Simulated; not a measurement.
The numbers below are computed, except where a source is named.
Correlation energies from several functionals, in hartree. Species: Nd24+ [Kr]; P [Ne] 3s2 3p3; Rn [Rn]. Level of theory: non-relativistic Kohn-Sham, r2SCAN, spin-polarised, spherical densities, point nucleus; meta-GGA in the generalised Kohn-Sham scheme (a radial shooting solver on a logarithmic mesh with Libxc functionals). Every spin shell is full or empty, so the densities are truly spherical. Functionals are evaluated on that one density, not self-consistently.

PW92: Nd24+ -4.0953; P -1.1132; Rn -8.9915
PZ: Nd24+ -4.1018; P -1.1084; Rn -9.0019
Chachiyo: Nd24+ -4.0581; P -1.0907; Rn -8.8947
P86: Nd24+ -2.4384; P -0.59659; Rn -5.9846
PW91: Nd24+ -2.2705; P -0.57740; Rn -5.7083
OP (B88): Nd24+ -1.9491; P -0.54372; Rn -4.5785
TPSS: Nd24+ -2.0455; P -0.53143; Rn -5.3234
SCAN: Nd24+ -2.0433; P -0.52287; Rn -5.3419
B95: Nd24+ -2.7491; P -0.60166; Rn -6.6058

Time and hardware: 3 timed runs behind this took 0.12 to 0.25 s of wall time each, on one thread of Arm Neoverse V2. The hosts were shared with other jobs.
